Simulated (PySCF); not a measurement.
Someone meant to run HF/def2-SVP (PySCF) on F4Nb (SMILES [F][Nb+]([F])([F])[F]), charge +1, singlet, at a GFN2-xTB geometry (such geometries of metal compounds can be far from the true shape) (the multiplicity is a formal guess) (core potentials on Nb).

PySCF was given this input:
```python
from pyscf import gto, scf

mol = gto.Mole()
mol.atom = '''
    Nb    0.000000    0.000000    0.000000
    F     1.172470    0.826554   -1.022711
    F     0.841746   -1.105257    1.083367
    F    -1.122575   -0.908216   -1.009347
    F    -0.891640    1.186919    0.948691
'''
mol.basis = 'def2-svp'
mol.ecp = {'Nb': 'def2-svp'}
mol.spin = 0
mol.verbose = 4
mol.build()

mf = scf.RHF(mol)
mf.kernel()
mf.analyze()
```

The log (banner, timings and long lists left out):

```
Traceback (most recent call last):
  File "input.py", line 15, in <module>
  File "site-packages/pyscf/gto/mole.py", line 2604, in build
  File "site-packages/pyscf/gto/mole.py", line 2392, in nelec
RuntimeError: Electron number 49 and spin 0 are not consistent
Note mol.spin = 2S = Nalpha - Nbeta, not 2S+1
```

Find the mistake and give the fix.

The charge was left out. The program stops before any SCF cycle: `RuntimeError: Electron number 49 and spin 0 are not consistent`. Mend: charge=1.
```diff
 mol.ecp = {'Nb': 'def2-svp'}
+mol.charge = 1
 mol.spin = 0
```
The mended run converges to -453.70327 Eh.
